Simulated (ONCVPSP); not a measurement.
# PBE ONCV dataset for Rh (Z = 45), scalar-relativistic all-electron reference.

rhodium, optimised norm-conserving Vanderbilt (ONCV), made with ONCVPSP 4.0.1 (PBE, scalar-relativistic). Core [Ar] 3d10 4s2, reference 4p6 4d7 5s2. Waves: 5s: rc 2.30 bohr, ncon 5, nbas 8, qcut 2.3 1/bohr, 2 projectors, debl 1.6 Ha; 4p: rc 1.30 bohr, ncon 4, nbas 9, qcut 12.3 1/bohr, 2 projectors, debl 3.3 Ha; 4d: rc 1.50 bohr, ncon 3, nbas 7, qcut 6.7 1/bohr, 1 projector. Local part: polynomial inside 1.00 bohr (lpopt 4, dvloc0 3 Ha). Core correction: Teter function fitted to the true core (icmod 2), fcfact 0.55.

All-electron outer shells of the reference configuration (PBE, scalar-relativistic, ld1.x):

| shell | level (eV) | outermost node (bohr) | outermost maximum (bohr) |
| --- | --- | --- | --- |
| 4s | -86.10 | 0.47 | 0.88 |
| 4p | -53.87 | 0.47 | 0.94 |
| 4d | -8.68 | 0.46 | 1.13 |
| 5s | -5.32 | 1.18 | 2.54 |

Q: Estimate the cutoffs (Ha) at which the residual kinetic energy of the hardest occupied pseudo-wave falls to 1 and 0.1 mHa per electron.

A: 45 Ha and 79 Ha.

Q: Does the potential have ghost states?

A: Ghosts flagged at negative energy: s at -35.7 eV; no localised positive-energy state flagged. A true bound ghost makes a file unfit for plane-wave use.

Q: Tests: 4p6 4d8 5s1; 4p6 4d8 5s0; 4p6 4d7 5s0; 4p6 4d8 5s0.5. Which has the largest error in its energy relative to the reference configuration, and how large is it?

A: 4p6 4d8 5s0, with -72 meV (all-electron minus pseudo) on +4.98 eV.

Run time: the ONCVPSP run behind this took 2.7 s (wall time) on one thread (processor not recorded).
